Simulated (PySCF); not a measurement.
Isomers of C5H16AlNO, from PBE0-D3(BJ)/def2-SVP geometry optimisation, gas phase (PySCF). One conformer each, no zero-point energy, no frequencies.

Task: Which isomer lies lower at this level?
A. `[CH3:1][CH2:2][Al@H-:3]([NH3+:4])[O:5][CH:6]([CH3:7])[CH3:8]` with C1–C2–Al3–N4 178°, C2–Al3–O5–C6 -100°, Al3–O5–C6–C7 77°: A = 1903, B = 1016, C = 716.3 MHz, dipole 4.66 D
B. `[CH3:1][O:2][CH2:3][AlH2-:4][N+:5]([CH3:6])([CH3:7])[CH3:8]` with C1–O2–C3–Al4 180°, O2–C3–Al4–N5 180°: A = 3432, B = 725.7, C = 695.4 MHz, dipole 5.85 D

Result: A. That is `C[CH2][Al@H-]([NH3+])[O]C(C)C`, 70.7 kcal/mol below the other.

```tsv
SMILES	mapped SMILES	E (Eh)	relative (kcal/mol)	relative (kJ/mol)	dipole (D)
C[CH2][Al@H-]([NH3+])[O]C(C)C	[CH3:1][CH2:2][Al@H-:3]([NH3+:4])[O:5][CH:6]([CH3:7])[CH3:8]	-571.84791	0.0	0.0	4.66
CO[CH2][AlH2-][N+](C)(C)C	[CH3:1][O:2][CH2:3][AlH2-:4][N+:5]([CH3:6])([CH3:7])[CH3:8]	-571.73519	70.7	295.9	5.85
```

As drawn, the lower has an N–H bond, which the higher lacks.

Of two timed runs behind this (PBE0-D3(BJ)/def2-SVP geometry optimisation; inputs of 24 atoms), the shorter took 4.9 min of wall time and the longer 11 min, on one thread of Arm Neoverse V2 (where recorded). Some hosts were shared with other jobs.
